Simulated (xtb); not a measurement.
xtb input (GFN-FF):

```bash
xtb mol.xyz --gfnff --opt tight --chrg 0 --uhf 0
```
mol.xyz:
```
2

Cu    -0.00000000    -0.00000000    -1.21726486
Br     0.00000000     0.00000000     1.00859089
```

Output:

```
           -------------------------------------------------
          |                Calculation Setup                |
           -------------------------------------------------

          ==================== Thresholds ====================
          CN  :   150.00000
          rep :   500.00000
          disp:  2500.00000
          HB1 :   250.00000
          HB2 :   450.00000

          Pauling EN used:
          Z :29  EN :  1.90
          Z :35  EN :  2.96
          electric field strengths (au): 0.000

           -------------------------------------------------
          |           Force Field Initialization            |
           -------------------------------------------------

          distances ...
          ----------------------------------------
          generating topology and atomic info file ...
          pair mat ...
          computing topology distances matrix with Floyd-Warshall algo ...
          making topology EEQ charges ...
          #fragments for EEQ constrain: 1
          ----------------------------------------
          generating topology and atomic info file ...
          pair mat ...
          computing topology distances matrix with Floyd-Warshall algo ...
          making topology EEQ charges ...
          #fragments for EEQ constrain: 1
          rings ...
          # BATM   0
          # H in HB   0

  atom   neighbors  erfCN metchar sp-hybrid imet pi  qest     coordinates
    1  Cu      1    0.97   0.02         2    2    0   0.183   -0.000000   -0.000000   -2.300297
    2  Br      1    0.97   0.00         0    0    0  -0.183    0.000000    0.000000    1.905961

          #atoms :   2
          #bonds :   1
          #angl  :   0
          #tors  :   0
          #nmol  :   1
          #optfrag :   1
           -------------------------------------------------
          |                   G F N - F F                   |
          |          A general generic force-field          |
          |                  Version 1.0.3                  |
           -------------------------------------------------
          Number of HB bonds (bound hydrogen)     0
          Number of HB bonds (unbound hydrogen)   0
          Number of XB bonds                      0

 E+G (total)                   0 d,  0 h,  0 min,  0.000 sec
 distance/D3 list               ...        0 min,  0.000 sec (  0.851%)
 non bonded repulsion           ...        0 min,  0.000 sec ( 10.453%)
 dCN                            ...        0 min,  0.000 sec (  2.721%)
 EEQ energy and q               ...        0 min,  0.000 sec ( 11.202%)
 D3                             ...        0 min,  0.000 sec ( 30.367%)
 EEQ gradient                   ...        0 min,  0.000 sec ( 12.045%)
 bonds                          ...        0 min,  0.000 sec (  7.878%)
 bend and torsion               ...        0 min,  0.000 sec (  0.789%)
 bonded ATM                     ...        0 min,  0.000 sec (  0.564%)
 HB/XB (incl list setup)        ...        0 min,  0.000 sec ( 13.799%)

         :::::::::::::::::::::::::::::::::::::::::::::::::::::
         ::                     SUMMARY                     ::
         :::::::::::::::::::::::::::::::::::::::::::::::::::::
         :: total energy              -0.100419267175 Eh    ::
         :: gradient norm              0.021093034831 Eh/a0 ::
         ::.................................................::
         :: bond energy               -0.098376996140 Eh    ::
         :: angle energy               0.000000000000 Eh    ::
         :: torsion energy             0.000000000000 Eh    ::
         :: repulsion energy           0.004987822266 Eh    ::
         :: electrostat energy        -0.006524523198 Eh    ::
         :: dispersion energy         -0.000505570103 Eh    ::
         :: HB energy                  0.000000000000 Eh    ::
         :: XB energy                  0.000000000000 Eh    ::
         :: bonded atm energy          0.000000000000 Eh    ::
         :: external energy            0.000000000000 Eh    ::
         :: add. restraining           0.000000000000 Eh    ::
         :: total charge               0.000000000000 e     ::
         :::::::::::::::::::::::::::::::::::::::::::::::::::::

      -----------------------------------------------------------
     |                   =====================                   |
     |                        A N C O P T                        |
     |                   =====================                   |
     |               Approximate Normal Coordinate               |
     |                Rational Function Optimizer                |
      -----------------------------------------------------------
      -----------------------------------------------------------
     |                   =====================                   |
     |                        A N C O P T                        |
     |                   =====================                   |
     |               Approximate Normal Coordinate               |
     |                Rational Function Optimizer                |
      -----------------------------------------------------------

          ...................................................
          :                      SETUP                      :
          :.................................................:
          :   optimization level             tight          :
          :   max. optcycles                   200          :
          :   ANC micro-cycles                  20          :
          :   degrees of freedom                 1          :
          :.................................................:
          :   RF solver                   davidson          :
          :   write xtbopt.log                true          :
          :   linear (good luck)              true          :
          :   energy convergence         0.1000000E-05 Eh   :
          :   grad. convergence          0.8000000E-03 Eh/α :
          :   maxmium RF displ.          1.0000000          :
          :   Hlow (freq-cutoff)         0.1000000E-01      :
          :   Hmax (freq-cutoff)         5.0000000          :
          :   S6 in model hess.         20.0000000          :
          ...................................................

generating ANC from exact Hessian ...
Using GFN-FF Lindh-Hessian
 Shifting diagonal of input Hessian by    0.0000000000000000
 Lowest  eigenvalues of input Hessian
    0.000000    0.000000    0.000000    0.000000    0.000000    0.161529
 Highest eigenvalues
    0.000000    0.000000    0.000000    0.000000    0.000000    0.161529

........................................................................
.............................. CYCLE    1 ..............................
........................................................................
     iter. time                 ...        0 min,  0.000 sec
 * total energy  :    -0.1004193 Eh     change        0.0000000E+00 Eh
   gradient norm :     0.0210930 Eh/α   predicted     0.0000000E+00 (   0.00%)
   displ. norm   :     0.1284294 α      lambda       -0.2708965E-02
   maximum displ.:     0.1284294 α      in ANC's #1, #1, #1, ...

........................................................................
.............................. CYCLE    2 ..............................
........................................................................
     iter. time                 ...        0 min,  0.000 sec
 * total energy  :    -0.1009889 Eh     change       -0.5696559E-03 Eh
   gradient norm :     0.0109868 Eh/α   predicted    -0.1376824E-02 ( 141.69%)
   displ. norm   :     0.0439003 α      lambda       -0.4823215E-03
   maximum displ.:     0.0439003 α      in ANC's #1, #1, #1, ...

........................................................................
.............................. CYCLE    3 ..............................
........................................................................
     iter. time                 ...        0 min,  0.000 sec
 * total energy  :    -0.1012516 Eh     change       -0.2626846E-03 Eh
   gradient norm :     0.0008451 Eh/α   predicted    -0.2416275E-03 (  -8.02%)
   displ. norm   :     0.0054875 α      lambda       -0.3090039E-05
   maximum displ.:     0.0054875 α      in ANC's #1, #1, #1, ...

........................................................................
.............................. CYCLE    4 ..............................
........................................................................
     iter. time                 ...        0 min,  0.000 sec
 * total energy  :    -0.1012526 Eh     change       -0.1007013E-05 Eh
   gradient norm :     0.0004803 Eh/α   predicted    -0.1545916E-05 (  53.52%)
   displ. norm   :     0.0019885 α      lambda       -0.6355218E-06
   maximum displ.:     0.0019885 α      in ANC's #1, #1, #1, ...

........................................................................
.............................. CYCLE    5 ..............................
........................................................................
     iter. time                 ...        0 min,  0.000 sec
 * total energy  :    -0.1012531 Eh     change       -0.4757481E-06 Eh
   gradient norm :     0.0000015 Eh/α   predicted    -0.3183589E-06 ( -33.08%)
   displ. norm   :     0.0000062 α      lambda       -0.1977153E-08
   maximum displ.:     0.0000062 α      in ANC's #1, #1, #1, ...

   *** GEOMETRY OPTIMIZATION CONVERGED AFTER 5 ITERATIONS ***

------------------------------------------------------------------------
 total energy gain   :        -0.0008338 Eh       -0.5232 kcal/mol
 total RMSD          :         0.0572970 a0        0.0303 Å
 total power (kW/mol):        -0.4378406 (step)-2225.0437 (real)
------------------------------------------------------------------------

 ANCopt (total)                0 d,  0 h,  0 min,  0.001 sec
 optimizer setup                ...        0 min,  0.000 sec ( 11.929%)
 model hessian                  ...        0 min,  0.000 sec (  3.218%)
 ANC generation                 ...        0 min,  0.000 sec ( 13.621%)
 coordinate transformation      ...        0 min,  0.000 sec (  2.620%)
 single point calculation       ...        0 min,  0.000 sec ( 11.514%)
 optimization log               ...        0 min,  0.000 sec ( 13.027%)
 hessian update                 ...        0 min,  0.000 sec (  1.004%)
 rational function              ...        0 min,  0.000 sec ( 19.693%)

================
 final structure:
================
2
 xtb: 6.7.1
Cu          -0.00000000000000        0.00000000000000       -1.24758512767302
Br           0.00000000000000       -0.00000000000000        1.03891115767302
Note: The following floating-point exceptions are signalling: IEEE_UNDERFLOW_FLAG IEEE_DENORMAL
normal termination of xtb

 Bond Distances (Angstroems)
 ---------------------------
Cu1-Br2=2.2865       Br2-Cu1=2.2865
 Br Cu Rav=2.2865 sigma=0.0000  Rmin=2.2865  Rmax=2.2865     1

 selected bond angles (degree)
 --------------------

 selected dihedral angles (degree)
 ---------------------------------

           -------------------------------------------------
          |                Final Singlepoint                |
           -------------------------------------------------
         :::::::::::::::::::::::::::::::::::::::::::::::::::::
         ::                     SUMMARY                     ::
         :::::::::::::::::::::::::::::::::::::::::::::::::::::
         :: total energy              -0.101253090468 Eh    ::
         :: gradient norm              0.000001512476 Eh/a0 ::
         ::.................................................::
         :: bond energy               -0.097664636825 Eh    ::
         :: angle energy               0.000000000000 Eh    ::
         :: torsion energy             0.000000000000 Eh    ::
         :: repulsion energy           0.003384490272 Eh    ::
         :: electrostat energy        -0.006467515441 Eh    ::
         :: dispersion energy         -0.000505428474 Eh    ::
         :: HB energy                  0.000000000000 Eh    ::
         :: XB energy                  0.000000000000 Eh    ::
         :: bonded atm energy          0.000000000000 Eh    ::
         :: external energy            0.000000000000 Eh    ::
         :: add. restraining           0.000000000000 Eh    ::
         :: total charge              -0.000000000000 e     ::
         :::::::::::::::::::::::::::::::::::::::::::::::::::::

           -------------------------------------------------
          |                Property Printout                |
           -------------------------------------------------

molecular dipole:
                 x           y           z       tot (Debye)
 q only:       -0.000       0.000      -0.526       1.338
           -------------------------------------------------
          |                Geometry Summary                 |
           -------------------------------------------------

      molecular mass/u    :      143.4495677
   center of mass at/Å    :       -0.0000000      -0.0000000       0.0260271
  moments of inertia/u·Å² :       -0.1076324E-48   0.1850531E+03   0.1850531E+03
rotational constants/cm⁻¹ :       -0.1566223E+51   0.9109621E-01   0.9109621E-01

 * 1 selected distances

     #   Z          #   Z                                           value/Å
     0   0          0   0                                         0.0000000 (max)

 * 0 distinct bonds (by element types)

   Z      Z             #   av. dist./Å        max./Å        min./Å

optimized geometry written to: xtbopt.xyz

           -------------------------------------------------
          | TOTAL ENERGY               -0.101253090468 Eh   |
          | GRADIENT NORM               0.000001512476 Eh/α |
           -------------------------------------------------
########################################################################
[WARNING] Runtime exception occurred
-1- gfnff_setup: Could not read topology file.
########################################################################

------------------------------------------------------------------------
------------------------------------------------------------------------
 total:
 SCF:
 ANC optimizer:
```
